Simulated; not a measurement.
Charge is removed step by step from the 2p down level of Bh, starting from [He] 2s2 2p(up 3, down 3) 3s2 3p6 3d10 4s2 4p6 4d10 4f14 5s2 5p6 5d10 5f14 6s2 6p6 6d5 7s2. Calculated with a radial shooting solver on a logarithmic mesh with Libxc functionals: scalar-relativistic Kohn-Sham, LDA (Slater exchange, Perdew-Wang correlation), spin-polarised, spherical densities, point nucleus; open shells are filled with parallel spins first (spin-orbit coupling, left out, can overturn this in heavy ions).

removed (e) = 0: E - E(0) (eV) 0.000; eigenvalue (eV) -26200; E minus straight line (eV) 0.000
removed (e) = 0.1: E - E(0) (eV) 2613.7; eigenvalue (eV) -26238; E minus straight line (eV) -17.095
removed (e) = 0.2: E - E(0) (eV) 5231.2; eigenvalue (eV) -26276; E minus straight line (eV) -30.396
removed (e) = 0.3: E - E(0) (eV) 7852.5; eigenvalue (eV) -26314; E minus straight line (eV) -39.901
removed (e) = 0.4: E - E(0) (eV) 10477.6; eigenvalue (eV) -26352; E minus straight line (eV) -45.607
removed (e) = 0.5: E - E(0) (eV) 13106.5; eigenvalue (eV) -26390; E minus straight line (eV) -47.514
removed (e) = 0.6: E - E(0) (eV) 15739.1; eigenvalue (eV) -26428; E minus straight line (eV) -45.619
removed (e) = 0.7: E - E(0) (eV) 18375.6; eigenvalue (eV) -26466; E minus straight line (eV) -39.921
removed (e) = 0.8: E - E(0) (eV) 21016; eigenvalue (eV) -26504; E minus straight line (eV) -30.419
removed (e) = 0.9: E - E(0) (eV) 23660; eigenvalue (eV) -26542; E minus straight line (eV) -17.112
removed (e) = 1: E - E(0) (eV) 26308; eigenvalue (eV) -26580; E minus straight line (eV) 0.000

Removing the whole electron costs 26308 eV by Delta-SCF, against 26200 eV from minus the eigenvalue at the starting occupation. Slater's transition state (half an electron removed) gives 26390 eV. Integrating minus the eigenvalue over the occupation (Janak's theorem) gives 26390 eV. In this scalar-relativistic scheme the density is built from large components alone, so the theorem holds only approximately. The mean slope of the eigenvalue, de/dn, is 380 eV per electron.

Run times: 11 timed runs behind this took 0.52 to 0.54 s of wall time each (median 0.52 s), on one thread (processor not recorded).
